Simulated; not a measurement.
Cn0.4+, 111.6 electrons, occupied as [Ar] 3d10 4s1.6 4p6 4d10 4f14 5s2 5p6 5d10 5f14 6s2 6p6 6d10 7s2 (fractional occupations, a model configuration). Method: Dirac Kohn-Sham, PBE, spin-unpolarised, spherical densities, point nucleus; computed with a radial shooting solver on a logarithmic mesh with Libxc functionals.

Unscreened Slater integrals over Kohn-Sham orbitals (hartree). Large and small components are both included.

F0(6d5/2,6d5/2): 0.51443
F2(6d5/2,6d5/2): 0.26968
F4(6d5/2,6d5/2): 0.17935
F0(6d5/2,7s1/2): 0.42697
G2(6d5/2,7s1/2): 0.15907
F0(6d5/2,6d3/2): 0.53477
F2(6d5/2,6d3/2): 0.28009
G2(6d5/2,6d3/2): 0.27835
G4(6d5/2,6d3/2): 0.18571
F0(6d5/2,6p3/2): 0.59426
F2(6d5/2,6p3/2): 0.29138
G1(6d5/2,6p3/2): 0.33406
G3(6d5/2,6p3/2): 0.20942
F0(7s1/2,7s1/2): 0.38120
F0(7s1/2,6d3/2): 0.43694
G2(7s1/2,6d3/2): 0.14066
F0(7s1/2,6p3/2): 0.46260
G1(7s1/2,6p3/2): 0.068459
F0(6d3/2,6d3/2): 0.55794
F2(6d3/2,6d3/2): 0.29456
F0(6d3/2,6p3/2): 0.62750
F2(6d3/2,6p3/2): 0.31999
G1(6d3/2,6p3/2): 0.38612
G3(6d3/2,6p3/2): 0.24183
F0(6p3/2,6p3/2): 0.73589
F2(6p3/2,6p3/2): 0.40286

Time and hardware: the run behind this took 0.15 s on one thread (processor not recorded).
